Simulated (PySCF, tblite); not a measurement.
Isomers of C4H14O2Si2, one GFN2-xTB conformer each. Single-point energies are computed at PBE0/pcSseg-1 (PySCF, gas phase, no added dispersion term), electronic only.

```json
{"SMILES": "CO[SiH2]OC[C@@H](C)[SiH3]", "GFN2-xTB relative energy (kJ/mol)": "120.9"}
{"SMILES": "COC[Si@@H](C)O[SiH2]C", "GFN2-xTB relative energy (kJ/mol)": "164.2"}
{"SMILES": "CC[Si@@H](OC)O[SiH2]C", "GFN2-xTB relative energy (kJ/mol)": "0.0"}
```

Conformers: `[CH3:1][O:2][SiH2:3][O:4][CH2:5][C@@H:6]([CH3:7])[SiH3:8]` with C1–O2–Si3–O4 176°, O2–Si3–O4–C5 52°, Si3–O4–C5–C6 -168°, O4–C5–C6–C7 -160°; `[CH3:1][O:2][CH2:3][Si@@H:4]([CH3:5])[O:6][SiH2:7][CH3:8]` with C1–O2–C3–Si4 -174°, O2–C3–Si4–C5 -62°, C3–Si4–O6–Si7 -40°, Si4–O6–Si7–C8 -46°; `[CH3:1][CH2:2][Si@@H:3]([O:4][CH3:5])[O:6][SiH2:7][CH3:8]` with C1–C2–Si3–O4 -58°, C2–Si3–O4–C5 169°, C2–Si3–O6–Si7 -57°, Si3–O6–Si7–C8 -49°.

**Question.** What does PBE0/pcSseg-1 give for the same structures?

**Answer.** 
| SMILES | PBE0/pcSseg-1 E (Eh) | PBE0/pcSseg-1 (kJ/mol) | GFN2-xTB (kJ/mol) | point group |
| --- | --- | --- | --- | --- |
| CC[Si@@H](OC)O[SiH2]C | -889.75648 | 0.0 | 0.0 | C1 |
| COC[Si@@H](C)O[SiH2]C | -889.70869 | 125.5 | 164.2 | C1 |
| CO[SiH2]OC[C@@H](C)[SiH3] | -889.66935 | 228.8 | 120.9 | C1 |

Both levels put the same isomer lowest; measured from each level's own lowest isomer, the values differ by up to 107.9 kJ/mol (CO[SiH2]OC[C@@H](C)[SiH3]: 120.9 against 228.8). 

**Question.** Which frontier levels, dipoles and rotational constants go with these structures?

**Answer.** 
| SMILES | HOMO (eV, PBE0/pcSseg-1) | LUMO (eV) | dipole (D) | A, B, C (MHz) |
| --- | --- | --- | --- | --- |
| CC[Si@@H](OC)O[SiH2]C | -7.81 | 0.79 | 1.24 | 1536, 1019, 811.1 |
| COC[Si@@H](C)O[SiH2]C | -7.54 | 0.90 | 1.90 | 1420, 1090, 802.3 |
| CO[SiH2]OC[C@@H](C)[SiH3] | -8.01 | 0.85 | 2.43 | 3023, 603.9, 532.0 |

**Question.** What happens when harmonic zero-point energies from GFN2-xTB frequencies are added?

**Answer.** 
```json
{"SMILES": "CC[Si@@H](OC)O[SiH2]C", "ZPE (kJ/mol)": "453.7", "electronic (kJ/mol)": "0.0", "with ZPE (kJ/mol)": "0.0"}
{"SMILES": "COC[Si@@H](C)O[SiH2]C", "ZPE (kJ/mol)": "448.3", "electronic (kJ/mol)": "125.5", "with ZPE (kJ/mol)": "120.1"}
{"SMILES": "CO[SiH2]OC[C@@H](C)[SiH3]", "ZPE (kJ/mol)": "444.6", "electronic (kJ/mol)": "228.8", "with ZPE (kJ/mol)": "219.6"}
```

The zero-point energies span 9.1 kJ/mol. The order is unchanged.

Wall-clock times with 22 atoms in the input: PBE0/pcSseg-1 NMR shielding in PySCF (3 runs), 41 s to 2.2 min each. They ran on one thread of Arm Neoverse V1 or Intel Xeon at 2.5 GHz. The hosts were shared with other jobs.
